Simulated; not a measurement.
Values are calculated unless marked as measured or tabulated.
Task: The rutherfordium ion Rf4+, 100 electrons, occupied as [Rn] 5f14 (the NIST ground configuration). Level of theory: scalar-relativistic Kohn-Sham, BLYP, spin-polarised, spherical densities, point nucleus (a radial shooting solver on a logarithmic mesh with Libxc functionals). Some entries of the table are withheld. Estimate them.

orbital,occ.,eigenvalue (Ry),<r> (bohr),<r^2> (bohr^2)
1s,2,-11639.84,0.01118,0.0001797
2s,2,(1),0.04696,0.002643
2p,6,-1797.049,0.04576,0.002577
3s,2,-601.8948,0.1218,(2)
3p,6,-469.0349,0.1295,0.01949
3d,10,-376.8807,0.1187,0.01645
4s,2,-166.0909,0.2609,0.07683
4p,6,-123.0332,0.2876,0.09388
4d,10,-87.91239,0.2969,0.1013
4f,14,-53.32296,0.2851,0.09408
5s,2,-41.52530,(3),0.3070
5p,6,-27.56319,0.5997,(4)
5d,10,(5),0.6881,0.5375
6s,2,-8.54815,1.133,1.433
6p,6,-5.24177,1.427,2.281
5f,14,-4.11578,0.9311,1.036

Result: 
(1) 2s eigenvalue (Ry): -2289.622
(2) 3s <r^2> (bohr^2): 0.01705
(3) 5s <r> (bohr): 0.5240
(4) 5p <r^2> (bohr^2): 0.4037
(5) 5d eigenvalue (Ry): -15.29176

Time and hardware: the calculation behind this needed 0.31 s (wall time) on one thread (processor not recorded).
